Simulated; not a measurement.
Values are calculated unless marked as measured or tabulated.
Q: These are the eigenvalues of the occupied orbitals of an atom or ion with whole-number occupations (eV). Code: a radial shooting solver on a logarithmic mesh with Libxc functionals. Model: Dirac Kohn-Sham, PBE, spin-unpolarised, spherical densities, finite nucleus; Fermi nuclear charge, rms radius of each element as measured or else 0.836 A^(1/3) + 0.57 fm.

| orbital | eigenvalue |
|---|---|
| 1s1/2 | -112732.4 |
| 2s1/2 | -21052.60 |
| 2p1/2 | -20316.22 |
| 2p3/2 | -16691.30 |
| 3s1/2 | -5371.543 |
| 3p1/2 | -5032.480 |
| 3p3/2 | -4199.758 |
| 3d3/2 | -3653.352 |
| 3d5/2 | -3483.376 |
| 4s1/2 | -1435.037 |
| 4p1/2 | -1281.948 |
| 4p3/2 | -1065.976 |
| 4d3/2 | -819.5577 |
| 4d5/2 | -779.6893 |
| 4f5/2 | -456.2644 |
| 4f7/2 | -445.9761 |
| 5s1/2 | -394.6123 |
| 5p1/2 | -335.4479 |
| 5p3/2 | -284.6532 |
| 5d3/2 | -197.0591 |
| 5d5/2 | -189.3641 |
| 6s1/2 | -136.8629 |
| 6p1/2 | -117.3949 |
| 6p3/2 | -105.8143 |

Which element is it, and in what charge state? The configuration may be excited. Open shells, if any, fill j = l - 1/2 first.

A: Z = 91, protactinium, charge +8: Pa8+ in [Hg] 6p3. The list shows which subshells hold electrons but not how many an open one holds; the 1s level, -4142.8 hartree, gives Z - s = 91.0 by -(Z - s)^2/2, which with screening and relativity narrows Z to a few neighbours, and the depths of the outer levels then fix element, charge and occupations together.

Time and hardware: the run behind this took 0.18 s of wall time on one thread (processor not recorded).
